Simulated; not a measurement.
The gradient vanishes at this geometry of methylammonium.

```xyz
8

C     -0.7664     0.1069    -0.0186
N      0.7434    -0.1037     0.0181
H     -1.1967    -0.5651    -0.7661
H     -0.9694     1.1477    -0.2851
H     -1.1762    -0.1164     0.9702
H      1.0455    -0.8228    -0.6552
H      1.0645    -0.4071     0.9489
H      1.2555     0.7602    -0.2119
```
Charge +1, spin multiplicity 1.

Q: A frequency calculation with PBE/def2-TZVP, restricted follows. What does it show?

A: First-order saddle, 285i cm⁻¹. Harmonic wavenumbers (cm⁻¹): 285i, 908, 940, 941, 1189, 1189, 1422, 1446, 1446, 1488, 1619, 1619 (the lowest ones). The lowest imaginary mode moves all six hydrogens (the torsion about the C–N bond). Stepping along it and relaxing lowers the energy by 0.102 eV: the bonds are kept (that point against this one: another conformation, H–C–N–H torsions 60° against 0/120°), and the point group is then C3v (minimum).
